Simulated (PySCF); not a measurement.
Match the calculated data to a structure.

All candidates are C3H4F3NSi.

- UV, first state: lowest singlet excitation: 5.84 eV (212 nm, f = 0.018) [TDDFT B3LYP/def2-SVPD]
- Polarisability: 70.2 au [B3LYP/def2-SVPD]
- Rotational structure: rotational constants A, B, C: 2.256, 1.349, 1.047 GHz [GFN2-xTB]
- NMR, other nuclei: isotropic shieldings of nuclei other than C and H, by class: 257 (1 N), 248 (3 F), 406 (1 Si) ppm [GIAO PBE0/pcSseg-1]
- Dipole: 3.46 D [B3LYP/def2-SVPD]
- 13C NMR: chemical shifts (computed TMS as zero) by class: 138.2 (1 C), 103.1 (1 C), 87.6 (1 C) ppm [GIAO PBE0/pcSseg-1]
- UV, strongest line: among the 8 lowest singlet transitions: S7 at 7.57 eV (164 nm, f = 0.095) [TDDFT B3LYP/def2-SVPD]

Gas-phase values; electronic properties from PySCF, density fitting. Levels stand in brackets. Geometry: GFN2-xTB, one conformer, isolated molecule. NMR values are class means; diastereotopic atoms form classes of their own.

Question: Which candidate is it?
A. `N#C[Si@@H](CF)C(F)F`
B. `C[C@@H](C#N)[Si](F)(F)F`
C. `[H]/N=C\C=C/[Si](F)(F)F`
D. `C#C[Si@H](N)C(F)(F)F`

Answer: D. It is `C#C[Si@H](N)C(F)(F)F`. Numbering: `[CH:1]#[C:2][Si@H:3]([NH2:4])[C:5]([F:6])([F:7])[F:8]`. Its formula, C3H4F3NSi, gives 2 degrees of unsaturation: 0 rings and 2 π bonds in the structure found. 3 carbons fall into 3 classes; from least to most shielded: CF3 carbon [C5] (138.2 ppm), terminal alkyne carbon [C1] (103.1 ppm), alkyne carbon [C2] (87.6 ppm). The other shieldings belong to: 257 ppm, silicon-bound nitrogen [N4]; 248 ppm, fluorine of a CF3 group [F6/F7/F8]; 406 ppm, SiH silicon [Si3]. The optimised geometry has point group C1 and is an asymmetric top.

The others, at the same levels:
- `[H]/N=C\C=C/[Si](F)(F)F` fails: its computed 13C shifts are 172.3 (1 C), 161.2 (1 C), 128.1 (1 C) ppm, lowest singlet excitation is 3.92 eV (316 nm, f = 0.002) (against 5.84 eV) and strongest line among the 8 lowest singlet transitions is S2 at 5.91 eV (210 nm, f = 0.533) (against S7 at 7.57 eV).
- `C[C@@H](C#N)[Si](F)(F)F` fails: its computed 13C shifts are 120.8 (1 C), 13.9 (1 C), 9.6 (1 C) ppm, lowest singlet excitation is 7.60 eV (163 nm, f = 0.003) (against 5.84 eV) and strongest line among the 8 lowest singlet transitions is S7 at 8.88 eV (140 nm, f = 0.027) (against S7 at 7.57 eV).
- `N#C[Si@@H](CF)C(F)F` fails: its computed 13C shifts are 125.9 (1 C), 121.9 (1 C), 77.6 (1 C) ppm, lowest singlet excitation is 6.63 eV (187 nm, f = 0.030) (against 5.84 eV) and strongest line among the 8 lowest singlet transitions is S2 at 6.71 eV (185 nm, f = 0.032) (against S7 at 7.57 eV).

Each candidate is one conformer, not necessarily the lowest. Dipoles, sizes and rotational constants follow the conformer. The torsions of the flexible species, by atom-mapped SMILES:
- `[CH:1]#[C:2][Si@H:3]([NH2:4])[C:5]([F:6])([F:7])[F:8]`: C2–Si3–C5–F6 -54°, H–N4–Si3–C2 67°, H–N4–Si3–C2 -84°
- `[H]/[N:1]=[CH:2]\[CH:3]=[CH:4]/[Si:5]([F:6])([F:7])[F:8]`: N1–C2–C3–C4 -178°, C3–C4–Si5–F6 -62°
- `[CH3:1][C@@H:2]([C:3]#[N:4])[Si:5]([F:6])([F:7])[F:8]`: C1–C2–Si5–F6 58°
- `[N:1]#[C:2][Si@@H:3]([CH2:4][F:5])[CH:6]([F:7])[F:8]`: C2–Si3–C4–F5 -69°, C2–Si3–C6–F7 -134°

Wall time of the runs with 12 atoms in the input: PBE0/pcSseg-1 NMR shielding (4 runs), 36 to 58 s each; TDDFT B3LYP/def2-SVPD (4 runs), 76 s to 1.8 min each. They ran on one thread of Arm Neoverse N1 or Intel Xeon at 2.5 GHz. Each time covers all that its run computed. The hosts were shared with other jobs, which can slow a run.
